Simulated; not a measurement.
# Molecular dynamics of Si₁₆B

The input (input.yaml):

```yaml
crystal:
  lattice:
    - [0.0, 5.43, 5.43]
    - [5.43, 0.0, 5.43]
    - [5.43, 5.43, 0.0]
  atoms:
    - { symbol: Si, position: [0.00097695, -9.858e-05, 0.00501994] }
    - { symbol: Si, position: [0.12493426, 0.12613689, 0.12597885] }
    - { symbol: Si, position: [-0.00234492, -0.00198343, 0.49809862] }
    - { symbol: Si, position: [0.12287562, 0.12250904, 0.62236677] }
    - { symbol: Si, position: [-0.00100326, 0.49941546, -0.00029952] }
    - { symbol: Si, position: [0.12026048, 0.62470939, 0.12438234] }
    - { symbol: Si, position: [0.00113067, 0.50528184, 0.4998066] }
    - { symbol: Si, position: [0.12490763, 0.62590076, 0.62645857] }
    - { symbol: Si, position: [0.49809211, -0.00053491, -0.00043433] }
    - { symbol: Si, position: [0.62488567, 0.11968968, 0.12344369] }
    - { symbol: Si, position: [0.5058278, 0.00106448, 0.5008153] }
    - { symbol: Si, position: [0.62553225, 0.1262413, 0.62658968] }
    - { symbol: Si, position: [0.50279637, 0.50259378, 0.00258228] }
    - { symbol: Si, position: [0.6270028, 0.62748754, 0.12763341] }
    - { symbol: Si, position: [0.49799705, 0.49918467, 0.49961292] }
    - { symbol: Si, position: [0.62453518, 0.62341944, 0.61965172] }
    - { symbol: B, position: [0.80438323, 0.81235773, 0.31441915], spin: 0.08 }
magnetization:
  spin_polarized: true
basis:
  ecutwfc: 420.0
kpoints:
  mp_grid: { grid: [2, 2, 2] }
hamiltonian:
  xc: pbesol
  pseudopotentials: { kind: paw, paw: { folder: soft_1 } }
scf:
  occupations: { method: fermi_dirac, width: 0.02 }
  lower_state_search: "off"
md:
  timestep: 1
  n_steps: 60
  ensemble: nvt_nose_hoover
  temperature: 900.0
  initial_velocities: maxwell_boltzmann
  seed: 567906
  nose_hoover: { tau: 200.0, chain_length: 1 }
```

Launched with:

```bash
$ dft run input.yaml --threads 1 --pin off --max-ram 3072MiB --backend cpu --events-out ev --progress --plain --runs-dir out
```

It starts from a relaxed structure.

Output, in part (warnings, step lines):

```
WARN: the starting moments were not kept: the SCF closed with an absolute magnetisation of 1.3e-4 μB, where they sum to 0.08 μB in size (1 site). That is at most 0.1 of that sum. Measured as dr2_m measures the in/out step, that magnetisation stands 5.5e-10 eV from none, at or under the …
md step     0: t =     0.00 fs  T =   900.0 K  F+E_penalty+E_count = -10091.98558813 eV  E_kin = 1.861344 eV  conserved = -10090.12424414 eV  (13 SCF iters)
md step     1: t =     1.00 fs  T =   896.1 K  F+E_penalty+E_count = -10091.97752307 eV  E_kin = 1.853313 eV  conserved = -10090.12421010 eV  (8 SCF iters)
md step     2: t =     2.00 fs  T =   885.2 K  F+E_penalty+E_count = -10091.95498499 eV  E_kin = 1.830835 eV  conserved = -10090.12415017 eV  (9 SCF iters)
md step     3: t =     3.00 fs  T =   867.8 K  F+E_penalty+E_count = -10091.91884857 eV  E_kin = 1.794786 eV  conserved = -10090.12406562 eV  (9 SCF iters)
md step     4: t =     4.00 fs  T =   844.4 K  F+E_penalty+E_count = -10091.87037754 eV  E_kin = 1.746427 eV  conserved = -10090.12395804 eV  (8 SCF iters)
md step     5: t =     5.00 fs  T =   815.9 K  F+E_penalty+E_count = -10091.81119135 eV  E_kin = 1.687378 eV  conserved = -10090.12383201 eV  (9 SCF iters)
md step     6: t =     6.00 fs  T =   783.1 K  F+E_penalty+E_count = -10091.74318918 eV  E_kin = 1.619525 eV  conserved = -10090.12369995 eV  (9 SCF iters)
md step     7: t =     7.00 fs  T =   747.0 K  F+E_penalty+E_count = -10091.66839328 eV  E_kin = 1.544882 eV  conserved = -10090.12357478 eV  (10 SCF iters)
[... lines left out ...]
md step    60: t =    60.00 fs  T =   333.8 K  F+E_penalty+E_count = -10090.78506137 eV  E_kin = 0.690436 eV  conserved = -10090.12299698 eV  (5 SCF iters)
```

The steps, from the saved trajectory:

```json
{"time (fs)": "0.0", "T (K)": "900", "potential energy less start (eV)": "0.000", "conserved less start (meV/atom)": "0.00"}
{"time (fs)": "2.0", "T (K)": "885", "potential energy less start (eV)": "0.031", "conserved less start (meV/atom)": "0.01"}
{"time (fs)": "4.0", "T (K)": "844", "potential energy less start (eV)": "0.115", "conserved less start (meV/atom)": "0.02"}
{"time (fs)": "6.0", "T (K)": "783", "potential energy less start (eV)": "0.242", "conserved less start (meV/atom)": "0.03"}
{"time (fs)": "8.0", "T (K)": "709", "potential energy less start (eV)": "0.397", "conserved less start (meV/atom)": "0.05"}
{"time (fs)": "10.0", "T (K)": "629", "potential energy less start (eV)": "0.562", "conserved less start (meV/atom)": "0.06"}
{"time (fs)": "12.0", "T (K)": "552", "potential energy less start (eV)": "0.721", "conserved less start (meV/atom)": "0.08"}
{"time (fs)": "14.0", "T (K)": "486", "potential energy less start (eV)": "0.858", "conserved less start (meV/atom)": "0.09"}
{"time (fs)": "16.0", "T (K)": "438", "potential energy less start (eV)": "0.959", "conserved less start (meV/atom)": "0.10"}
{"time (fs)": "18.0", "T (K)": "410", "potential energy less start (eV)": "1.017", "conserved less start (meV/atom)": "0.10"}
{"time (fs)": "20.0", "T (K)": "403", "potential energy less start (eV)": "1.030", "conserved less start (meV/atom)": "0.10"}
{"time (fs)": "22.0", "T (K)": "418", "potential energy less start (eV)": "1.001", "conserved less start (meV/atom)": "0.09"}
{"time (fs)": "24.0", "T (K)": "448", "potential energy less start (eV)": "0.939", "conserved less start (meV/atom)": "0.08"}
{"time (fs)": "26.0", "T (K)": "489", "potential energy less start (eV)": "0.856", "conserved less start (meV/atom)": "0.06"}
{"time (fs)": "28.0", "T (K)": "533", "potential energy less start (eV)": "0.765", "conserved less start (meV/atom)": "0.05"}
{"time (fs)": "30.0", "T (K)": "574", "potential energy less start (eV)": "0.681", "conserved less start (meV/atom)": "0.04"}
{"time (fs)": "32.0", "T (K)": "606", "potential energy less start (eV)": "0.616", "conserved less start (meV/atom)": "0.03"}
{"time (fs)": "34.0", "T (K)": "625", "potential energy less start (eV)": "0.578", "conserved less start (meV/atom)": "0.03"}
{"time (fs)": "36.0", "T (K)": "628", "potential energy less start (eV)": "0.573", "conserved less start (meV/atom)": "0.03"}
{"time (fs)": "38.0", "T (K)": "615", "potential energy less start (eV)": "0.601", "conserved less start (meV/atom)": "0.03"}
{"time (fs)": "40.0", "T (K)": "588", "potential energy less start (eV)": "0.660", "conserved less start (meV/atom)": "0.04"}
{"time (fs)": "42.0", "T (K)": "548", "potential energy less start (eV)": "0.744", "conserved less start (meV/atom)": "0.04"}
{"time (fs)": "44.0", "T (K)": "500", "potential energy less start (eV)": "0.845", "conserved less start (meV/atom)": "0.05"}
{"time (fs)": "46.0", "T (K)": "449", "potential energy less start (eV)": "0.952", "conserved less start (meV/atom)": "0.06"}
{"time (fs)": "48.0", "T (K)": "400", "potential energy less start (eV)": "1.055", "conserved less start (meV/atom)": "0.07"}
{"time (fs)": "50.0", "T (K)": "357", "potential energy less start (eV)": "1.146", "conserved less start (meV/atom)": "0.08"}
{"time (fs)": "52.0", "T (K)": "325", "potential energy less start (eV)": "1.214", "conserved less start (meV/atom)": "0.08"}
{"time (fs)": "54.0", "T (K)": "306", "potential energy less start (eV)": "1.255", "conserved less start (meV/atom)": "0.09"}
{"time (fs)": "56.0", "T (K)": "301", "potential energy less start (eV)": "1.265", "conserved less start (meV/atom)": "0.09"}
{"time (fs)": "58.0", "T (K)": "312", "potential energy less start (eV)": "1.245", "conserved less start (meV/atom)": "0.08"}
{"time (fs)": "60.0", "T (K)": "334", "potential energy less start (eV)": "1.201", "conserved less start (meV/atom)": "0.07"}
```

The run went to its last step. The conserved energy stayed within 0.11 meV per atom of its start (net change 0.073 meV per atom), so the integration is sound. The mean temperature of the second half is 48 % below the set value. A run of 0.06 ps of so small a system gives no equilibrium averages. Limits of this set-up: coarse k mesh, PAW files made for another functional.

Mean squared displacements from the first frame to the last, about the centre of mass: Si 0.09 Å², B 0.40 Å².

Last frame:

```xyz
17
Lattice="0.0000 5.4300 5.4300 5.4300 0.0000 5.4300 5.4300 5.4300 0.0000" Properties=species:S:1:pos:R:3
Si -0.019 0.167 0.163
Si 1.455 1.561 1.241
Si 2.929 2.690 -0.261
Si 4.127 3.967 1.309
Si 2.588 0.214 2.725
Si 4.076 1.238 4.070
Si 5.358 2.605 2.801
Si 6.681 4.108 4.039
Si -0.159 2.951 2.305
Si 1.047 3.926 4.165
Si 3.025 5.155 3.081
Si 4.348 6.859 3.874
Si 2.548 2.621 5.468
Si 3.794 4.194 6.676
Si 5.466 5.488 5.497
Si 6.844 6.608 7.026
B 6.652 5.943 9.086
```

Time of the run: 11 min on 1 thread of Arm Neoverse V2 (shared host), peak memory 0.65 GiB.
